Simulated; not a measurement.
Polarisability of neutral radium, [Rn] 7s2, at imaginary frequency. Method: scalar-relativistic Kohn-Sham, LDA (Slater exchange, VWN5 correlation), spin-polarised, spherical densities, finite nucleus; Fermi nuclear charge, rms radius 5.7211 fm; computed with a radial shooting solver on a logarithmic mesh with Libxc functionals. Response by self-consistent Sternheimer equations with the Hartree and adiabatic LDA kernel, the relativistic mass of each level held fixed and spin-orbit coupling left out.

| w (hartree) | alpha1(iw) (bohr^3) | alpha2(iw) (bohr^5) |
|---|---|---|
| 0.00266 | 218.2 | 6986 |
| 0.0143 | 214.5 | 6827 |
| 0.0360 | 196.0 | 6077 |
| 0.0697 | 154.2 | 4575 |
| 0.118 | 102.6 | 2956 |
| 0.186 | 62.10 | 1750 |
| 0.280 | 37.33 | 991.0 |
| 0.413 | 23.21 | 548.0 |
| 0.605 | 14.72 | 297.5 |
| 0.892 | 9.134 | 156.8 |
| 1.35 | 5.331 | 77.97 |
| 2.12 | 2.860 | 35.07 |
| 3.59 | 1.351 | 13.42 |
| 6.94 | 0.4938 | 3.913 |
| 17.5 | 0.1118 | 0.6592 |

Static values: alpha1 = 218.4 bohr^3 (32.36 angstrom^3; uncoupled 377.9), alpha2 = 6992 bohr^5, alpha3 = 188500 bohr^7. C6 = 4158, C8 = 619200, triple-dipole C9 = 647000 atomic units. One-pole (London) frequency 4 C6 / (3 alpha1^2) = 0.116 hartree, against 0.126 for minus the highest occupied eigenvalue. Recommended static value: 246 bohr^3 (Schwerdtfeger and Nagle, 2023 table).

The run behind this took 6.2 s (wall time) on one thread (processor not recorded).
